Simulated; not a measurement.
Fe4+, configuration [Ar] 3d4 (the NIST ground configuration).

Calculated with a radial shooting solver on a logarithmic mesh with Libxc functionals: non-relativistic Kohn-Sham, PBE, spin-polarised, spherical densities, point nucleus; open shells are filled with parallel spins first.

Energy parts (hartree):
total: -1259.34820
kinetic: 1258.46657
electron-nucleus: -2948.42162
Hartree: 484.21648
exchange-correlation: -53.60963

Orbitals (lengths in bohr, moments of r in powers of bohr; <r^-3> diverges for s and p1/2; r(max) is where P^2 peaks):
orbital  occ.  eigenvalue (hartree)   r(max)  <r^-3>       <r^4>     <r^2>
1s up       1             -257.0039  0.03896       -  0.00005616  0.004691
1s down     1             -257.0044  0.03896       -  0.00005616  0.004691
2s up       1             -31.92384   0.2253       -     0.01293   0.08617
2s down     1             -31.83319   0.2251       -     0.01281   0.08581
2p up       3             -27.84891   0.1811   462.3    0.009647   0.06896
2p down     3             -27.78133   0.1809   464.2    0.009533   0.06860
3s up       1              -5.59763   0.7024       -      0.8630    0.7383
3s down     1              -5.40424   0.7037       -      0.8850    0.7459
3p up       3              -4.39133   0.7071   61.49       1.090    0.8053
3p down     3              -4.20099   0.7092   60.27       1.135    0.8185
3d up       4              -2.41301   0.6725   6.422       2.149     1.018
3d down     0              -2.22782   0.6805   6.214       2.442     1.076

The highest occupied level is 3d up at -65.661 eV. Summed over all electrons, <r^2> = 11.02 bohr^2, which gives a Langevin (diamagnetic) susceptibility term of -8.73 x 10^-6 cm^3/mol. Spin moment in Bohr magnetons: 4. The spin density at the nucleus is -0.959 e/bohr^3 (1s -0.025, 2s -2.061, 3s 1.128), a Fermi contact field of -50.3 T. The density falls to 0.001 e/bohr^3 at r = 2.49 bohr. The electron density at the nucleus is 1.192e+04 e/bohr^3. For comparison, the ionisation energy in NIST's Atomic Spectra Database is 75.0 eV (semi-empirical). In exact Kohn-Sham theory the highest level is minus the ionisation energy, but local and semilocal functionals leave it too shallow, through self-interaction and a potential that decays too fast; potentials with the right tail come closer. Virial ratio -V/T = 2.00070.

Cost: the calculation behind this took 4 s (wall time) on one thread (processor not recorded).
